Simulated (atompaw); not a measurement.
# nobelium (No) PAW (atompaw): all-electron and pseudo phase curves

No (Z = 102), PAW, made with atompaw 4.2.0.5 (PBE, scalar-relativistic). Core [Xe] 4f14 5d10, reference 5f14 6s2 6p6 6d0 7s1 7p1. Waves: 6s (bound): rc 2.25 bohr; 7s (bound): rc 3.00 bohr; 6p (bound): rc 2.05 bohr; 7p (bound): rc 3.00 bohr; 6d (bound, empty): rc 3.00 bohr; 6d channel at 4.8 Ry: rc 3.00 bohr; 5f (bound): rc 1.00 bohr; 5f channel at -0.2 Ry: rc 1.00 bohr. Local part: bessel scheme, radius 2.00 bohr. Core correction: smooth core density matched at 1.85 bohr. Augmentation charge: sinc compensation charge, radius 2.90 bohr; PAW radius 3.00 bohr; waves and projectors: custom polynom vanderbiltortho.

The phase is arctan(r·u′/u) with u = r·R(r), unwrapped; energies in Ry, scanned from -7 to 5 Ry. A pole is an energy at which the radial function vanishes at the test radius. The pseudo phase is shifted by a multiple of π to meet the all-electron one at the reference energy, and phase errors are pseudo minus all-electron; the curves can meet again beyond the range given. Levels narrower than the energy grid can be missing from the lists of poles. n/a: not evaluated, since a narrow level or a reset projector energy made the automatic matching unsafe.

| channel | radius (bohr) | reference energy (Ry) | poles, all-electron | poles, pseudo | unbroken range about the reference energy with phases within 0.05 rad | phase error 1 Ry above the reference energy (rad) |
| --- | --- | --- | --- | --- | --- | --- |
| s | 3.00 | -0.40 | 1.57 | 1.54 | n/a | n/a |
| p | 3.00 | -0.12 | -1.92, 3.48 | -1.92, 3.33 | below 5.0 | -0.012 |
| d | 3.00 | -0.11 | 0.75 | 0.76 | the whole range | +0.002 |
| f | 3.00 | -0.58 | -0.54, 3.65 | -0.54, 3.67 | the whole range | +0.000 |

Phases in the s channel:

```tsv
E (Ry)	all-electron	pseudo
-7.00	1.435	1.435
-6.76	1.432	1.432
-6.52	1.429	1.429
-6.28	1.425	1.425
-6.04	1.421	1.421
-5.80	1.417	1.417
-5.56	1.412	1.412
-5.32	1.405	1.405
-5.08	1.391	1.391
-4.84	-1.618	-1.618
-4.60	-1.729	-1.729
-4.36	-1.742	-1.742
-4.12	-1.751	-1.751
-3.88	-1.759	-1.759
-3.64	-1.768	-1.768
-3.40	-1.778	-1.778
-3.16	-1.789	-1.789
-2.92	-1.802	-1.802
-2.68	-1.817	-1.817
-2.44	-1.834	-1.835
-2.20	-1.856	-1.857
-1.96	-1.884	-1.884
-1.72	-1.921	-1.921
-1.48	-1.971	-1.971
-1.24	-2.044	-2.045
-1.00	-2.161	-2.162
-0.76	-2.371	-2.372
-0.52	-2.790	-2.790
-0.28	-3.476	-3.476
-0.04	-4.027	-4.027
0.20	-4.308	-4.309
0.44	-4.458	-4.459
0.68	-4.549	-4.551
0.92	-4.610	-4.612
1.16	-4.656	-4.658
1.40	-4.691	-4.694
1.64	-4.721	-4.725
1.88	-4.747	-4.752
2.12	-4.771	-4.778
2.36	-4.795	-4.804
2.60	-4.819	-4.831
2.84	-4.844	-4.862
3.08	-4.873	-4.899
3.32	-4.906	-4.947
3.56	-4.948	-5.015
3.80	-5.004	-5.125
4.04	-5.083	-5.336
4.28	-5.210	-5.829
4.52	-5.437	-6.712
4.76	-5.887	-7.262
5.00	-6.580	-7.493
```

The atompaw run behind this took 25 s (wall time) on one thread (processor not recorded).
